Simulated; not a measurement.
Consider the redistribution: `[CH3][SnH]([F])[SiH2]F` + `C=CN[SiH2]Cl` → `F[SiH2]N[SiH2]Cl` + `C=[CH][SnH]([CH3])[F]`.

Computed with an electronic-structure code on PBE0-D4/def2-TZVP structures; ΔE is electronic, products minus reactants. CCSD(T)/CBS adds triple-zeta CCSD(T) − MP2 to the extrapolated MP2 energy (def2 sets, frozen cores). Functionals use def2-TZVPP. B3LYP here is the variant with VWN-RPA as its local correlation; programs differ in this. def2 core potentials past Kr. For Sn outer-core shells are correlated without core-valence functions, which leaves a few kJ/mol of doubt a bond. Each species was taken in one conformer, which may not be the lowest.

```csv
level,ΔE (kcal/mol)
PBE0,-16.3
B3LYP,-17.7
```

Question: What does CCSD(T)/CBS give? (An estimate is asked.)

Answer: Computed: -23.5 kcal/mol. The listed levels differ from it by 7.2, 5.8 kcal/mol.

Largest T1 diagnostic among the species: 0.013.

From PBE to PBE0 (25 % exact exchange), in def2-TZVPP and without D4, ΔE moves by −2.3 kcal/mol. The D4 term adds −0.9 kcal/mol with B3LYP and −0.5 kcal/mol with PBE0; it sums over pairs of atoms, weighted by their polarisabilities, and B3LYP, whose exchange is more repulsive, gets the larger term.

CCSD(T)/CBS has its own doubt, a few kJ/mol and more with outer-core shells, so smaller differences from it don't rank the levels.

Wall-clock times of runs on species here (10 to 12 atoms): PBE0-D4/def2-TZVPP single point (4 runs), 1.4 to 6 s each on 2 to 4 threads; PBE0-D4/def2-TZVP vibrational analysis (3 runs), 77 s to 1.9 min each on 4 threads. They ran on AMD EPYC 7R13 or AMD EPYC 9R45 (where recorded). Some hosts were shared with other jobs. The program was a development build.
